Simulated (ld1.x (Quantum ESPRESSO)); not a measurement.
PBE ultrasoft dataset for Ta (Z = 73), scalar-relativistic all-electron reference.

Ta (Z = 73), ultrasoft, made with ld1.x (Quantum ESPRESSO) 7.5 (PBE, scalar-relativistic). Core [Xe] 4f14, reference 5d3 6s1 6p0 (charge +1). Waves: 6s (bound): rcut 1.80, rcutus 2.45 bohr; 6s channel at 1.35 Ry: rcut 1.80, rcutus 2.45 bohr; 6p (bound, empty): rcut 3.65, rcutus 4.15 bohr; 6p channel at 0.05 Ry: rcut 3.65, rcutus 4.15 bohr; 5d (bound): rcut 1.60, rcutus 2.10 bohr; 5d channel at 4.55 Ry: rcut 1.60, rcutus 2.10 bohr. Local part: all-electron potential smoothed inside 3.35 bohr (lloc = -1). Core correction: none. Augmentation charge: PSQ, inside the norm-conserving radii.

All-electron outer shells of the reference configuration (PBE, scalar-relativistic, ld1.x):

```tsv
shell	level (eV)	outermost node (bohr)	outermost maximum (bohr)
4f	-31.91	–	0.44
6s	-11.62	1.32	2.68
5d	-10.49	0.65	1.56
6p	-6.61	1.58	3.48
```

**Question.** Is a potential produced?

**Answer.** No. ld1.x (Quantum ESPRESSO) 7.5 stopped with "run_pseudo: Errors in PS-KS equation": the pseudo-atom solver did not find the valence states with the expected number of nodes, which is the usual sign of a ghost state. Before that it printed "Warning: n=1, l=0 expected 0 nodes, found 1".

The calculation behind this lasted 0.97 s of wall time on one thread (processor not recorded).
